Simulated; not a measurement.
Polarisabilities and homonuclear dispersion coefficients (atomic units). All-electron calculation, scalar-relativistic Kohn-Sham, PBE, spin-polarised, spherical densities, finite nucleus; open shells are filled with parallel spins first (spin-orbit coupling, left out, can overturn this in heavy ions); Fermi nuclear charge, rms radius of each element as measured or else 0.836 A^(1/3) + 0.57 fm. Program: a radial shooting solver on a logarithmic mesh with Libxc functionals. Response by self-consistent Sternheimer equations with the Hartree and adiabatic LDA kernel, the relativistic mass of each level held fixed and spin-orbit coupling left out. For heavy and open-shell atoms this level of theory can miss by tens of per cent. "Uncoupled" leaves out the induced potential. Quadrupole and octupole values are given only where no p, d or f shell is open.

| species | configuration | alpha1 (bohr^3) | alpha1, uncoupled | alpha2 (bohr^5) | alpha3 (bohr^7) | C6 | C8 | recommended alpha1 |
|---|---|---|---|---|---|---|---|---|
| Ba | [Xe] 6s2 | 252.7 | 477.1 | 8913 | 235000 | 4815 | 762300 | 272 +/- 10 |
| Fr | [Rn] 7s1 | 327.1 | 386.2 | 11450 | 412800 | 5434 | 971000 | 317.8 +/- 2.4 |
| Pu | [Rn] 5f6 7s2 | 152.5 | 314.8 | - | - | - | - | 132 +/- 20 |
| Si3+ | [Ne] 3s1 | 6.599 | 7.800 | 12.86 | 48.75 | 12.06 | 158.3 | - |
| Mo+ | [Kr] 4d5 | 22.29 | 31.86 | - | - | 144.9 | - | - |
| K | [Ar] 4s1 | 281.9 | 325.5 | 6617 | 227200 | 3719 | 510600 | 289.7 +/- 0.3 |

Recommended values: Schwerdtfeger and Nagle, table of static dipole polarisabilities (2023 update), measured or computed.

Run times: 6 timed runs behind this needed 0.34 to 4.5 s of wall time each (median 1.5 s), on one thread (processor not recorded).
